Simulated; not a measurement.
Cost and result for the atomization energy of `C/N=C(\C)[SiH3]` (14 atoms, 13 bonds).

Z-matrix (Å, degrees):
```
C
N 1 1.447
H 1 1.097 2 111.6
H 1 1.090 2 109.4 3 119.8
H 1 1.097 2 111.9 3 -120.0
C 2 1.273 1 118.7 3 61.8
Si 6 1.887 2 116.0 1 -180.0
C 6 1.506 2 124.5 1 0.0
H 7 1.490 6 109.2 2 -121.8
H 7 1.490 6 109.2 2 121.5
H 7 1.480 6 110.6 2 -0.1
H 8 1.095 6 110.7 2 60.0
H 8 1.095 6 110.7 2 -58.5
H 8 1.091 6 112.1 2 -179.3
```

The species carries charge 0 and has multiplicity 1. All single points use the PBE0-D4/def2-TZVP geometry. Program: an electronic-structure code. All runs use 4 threads of an Arm Neoverse V1 on a shared host. Times are those of one run each, without the atoms' runs, and a repeat can differ threefold. Electronic energies, without spin–orbit coupling; frozen cores. CCSD(T)/CBS adds CCSD(T) − MP2 in def2-TZVPP to the MP2 limit, and its time is that of the two runs behind it. T1 = 0.012; the RHF reference is unstable towards UHF. B3LYP takes the VWN-RPA correlation (the form of Gaussian; ORCA's B3LYP/G).

CCSD(T)/CBS is a level of theory with its own doubt, some kJ/mol a heavy atom from the limit and from the frozen cores, so smaller differences don't rank the functionals.

```json
{"level": "PBE-D4/def2-TZVPP (with forces)", "functions": "292", "wall time": "3.1 s"}
{"level": "PBE0-D4/def2-TZVPP", "functions": "292", "wall time": "3.5 s"}
{"level": "r2SCAN-D4/def2-TZVPP (with forces)", "functions": "292", "wall time": "6 s"}
{"level": "B3LYP-D4/def2-TZVPP (with forces)", "functions": "292", "wall time": "6 s"}
{"level": "B2PLYP/def2-TZVPP", "functions": "292", "wall time": "7.5 s"}
{"level": "ωB97X-V/def2-TZVPP", "functions": "292", "wall time": "9.5 s"}
{"level": "ωB97M-V/def2-TZVPP (with forces)", "functions": "292", "wall time": "14 s"}
{"level": "MP2/def2-QZVPP", "functions": "568", "wall time": "43 s"}
{"level": "CCSD(T)/def2-TZVPP", "functions": "292", "wall time": "4.8 min"}
{"level": "CCSD(T)/CBS(def2)", "functions": "–", "wall time": "5.5 min"}
```

Question: What atomization energy does each give, and how far from CCSD(T)/CBS? (Estimate.)

Answer: the program gave:
| level | atomization (kJ/mol) | difference from CCSD(T)/CBS | per bond |
| --- | --- | --- | --- |
| PBE-D4/def2-TZVPP (with forces) | 5259.9 | 97.5 | 7.5 |
| PBE0-D4/def2-TZVPP | 5180.0 | 17.6 | 1.4 |
| r2SCAN-D4/def2-TZVPP (with forces) | 5165.9 | 3.5 | 0.3 |
| B3LYP-D4/def2-TZVPP (with forces) | 5186.1 | 23.7 | 1.8 |
| B2PLYP/def2-TZVPP | 5118.1 | -44.3 | -3.4 |
| ωB97X-V/def2-TZVPP | 5186.7 | 24.3 | 1.9 |
| ωB97M-V/def2-TZVPP (with forces) | 5182.2 | 19.8 | 1.5 |
| MP2/def2-QZVPP | 5148.0 | -14.4 | -1.1 |
| CCSD(T)/def2-TZVPP | 5035.3 | -127.1 | -9.8 |
| CCSD(T)/CBS(def2) | 5162.4 | 0.0 | 0.0 |

The D4 term adds +45.0 kJ/mol with B3LYP and +23.8 kJ/mol with PBE0; it sums over pairs of atoms, weighted by their polarisabilities, and B3LYP, whose exchange is more repulsive, gets the larger term. In def2-TZVPP, CCSD(T) changes the Hartree–Fock value by +1257.2 kJ/mol (the triples alone add +71.3 kJ/mol) and MP2 changes it by +1294.5 kJ/mol; breaking electron pairs costs correlation energy, which Hartree–Fock lacks. From PBE to PBE0 (25 % exact exchange), in def2-TZVPP and without D4, the atomization energy moves by −75.5 kJ/mol: exact exchange takes away binding that semilocal exchange gives to molecules.
